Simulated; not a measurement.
A set of 12 reactions (substitution), with CCSD(T)/CBS values in kJ/mol:

```csv
reaction,ΔE
`C[N]=[Ta]([NH2])([NH2])[NH2]` + `C[O][Ge][SH]` → `C[O][Ge][S]C` + `[NH]=[Ta]([NH2])([NH2])[NH2]`,-9.2
`C=[C]([AlH2])SC` + `O[SiH2]O[SiH](O)O` → `CO[SiH2]O[SiH](O)O` + `C=[C]([AlH2])S`,47.7
`CBSCF` + `NC[SiH3]` → `FCNC[SiH3]` + `CBS`,-24.8
`OB(O)CF` + `CCCO` → `CCCOCF` + `OBO`,12.7
`[CH3][GeH3]` + `[SiH3]OBS` → `CSBO[SiH3]` + GeH₄,37.4
`N=CC[SiH3]` + NH₃ → `N=CCN` + SiH₄,67.2
`CC(C)=C(C)C` + `N=O` → `CN=O` + `CC=C(C)C`,-27.8
`C=C[SiH2][SiH2]Cl` + `[CH3][Zn][NH2]` → `C=C[NH][Zn][CH3]` + `[SiH3][SiH2]Cl`,32.5
`CC(C)OC(C)(C)C` + `CC(C)[O][Ti]([OH])([OH])[OH]` → `CC(C)[O][Ti]([OH])([OH])[O]C(C)C` + `CC(C)(C)O`,-17.1
`CC(F)Br` + `NC[SiH2]O` → `CO[SiH2]CN` + `FCBr`,84.3
`C[NH][GaH][CH3]` + `O[SiH2][SiH2]Cl` → `CO[SiH2][SiH2]Cl` + `C[NH][GaH2]`,92.2
`C=CCN` + `[SiH3]S` → `NCS[SiH3]` + `C=C`,18.6
```

Program: an electronic-structure code. Geometries: PBE0-D4/def2-TZVP. ΔE: electronic, gas phase. CCSD(T)/CBS is the MP2 limit (def2-TZVPP, def2-QZVPP) plus CCSD(T) − MP2 in def2-TZVPP, frozen cores. This one scheme is used for every species. Functionals use def2-TZVPP. B3LYP here is the variant with VWN-RPA as its local correlation; programs differ in this. def2 core potentials past Kr. For Br, Ga, Ge, Ta, Ti outer-core shells are correlated without core-valence functions, which leaves a few kJ/mol of doubt a bond. Scalar relativity is left out up to krypton. Each species was taken in one conformer, which may not be the lowest.

**Question.** Give the mean, mean absolute and largest difference (level minus CCSD(T)/CBS, kJ/mol) for: PBE0-D4, ωB97X-V, ωB97M-V, PBE, B3LYP, MP2/def2-TZVPP, CCSD/def2-TZVPP, CCSD(T)/def2-TZVPP, HF/def2-QZVPP, MP2/def2-QZVPP, SCS-MP2/def2-QZVPP, HF/CBS(def2), MP2/CBS(def2), CCSD/CBS(def2). (Estimate.)

**Answer.** Computed: 
```csv
level,mean,mean absolute,largest
PBE0-D4,-2.6,3.4,-11.5
ωB97X-V,-4.4,5.7,-12.5
ωB97M-V,-2.0,3.1,-7.2
PBE,-4.0,4.9,-13.7
B3LYP,-6.0,7.2,-16.9
MP2/def2-TZVPP,1.8,2.8,6.3
CCSD/def2-TZVPP,-1.8,4.2,-7.1
CCSD(T)/def2-TZVPP,-1.5,3.3,-5.3
HF/def2-QZVPP,-9.8,11.6,-26.5
MP2/def2-QZVPP,2.6,2.7,6.0
SCS-MP2/def2-QZVPP,-0.4,1.5,4.6
HF/CBS(def2),-9.8,11.7,-26.7
MP2/CBS(def2),3.3,3.5,8.0
CCSD/CBS(def2),-0.3,1.5,-2.5
```

The largest T1 diagnostic in the set is 0.021, for `CC(C)[O][Ti]([OH])([OH])[OH]` (customary mark 0.02).

CCSD(T)/CBS is a level of theory with its own doubt, and the functionals carry their triple-zeta basis error, so these figures describe this set and don't rank the functionals.

Wall-clock times of runs on species here (3 to 27 atoms): PBE0-D4/def2-TZVPP single point (48 runs), 0.35 to 16 s each on 2 to 10 threads, plus one NVIDIA H100 GPU for 9 of the runs; wB97M-V/def2-TZVPP single point (48 runs), 1.3 to 19 s each on 2 to 10 threads, plus one NVIDIA H100 GPU for 9 of the runs; MP2/def2-QZVPP single point (38 runs), 5 to 52 s each on 2 to 10 threads, plus one NVIDIA H100 GPU for 9 of the runs; PBE0-D4/def2-TZVP vibrational analysis (36 runs), 4.3 s to 6.8 min each on 2 to 4 threads, plus one NVIDIA H100 GPU for one of the runs. They ran on various AMD EPYC, Arm Neoverse and Intel Xeon processors (where recorded). Some hosts and some GPUs were shared with other jobs. The program was a development build.
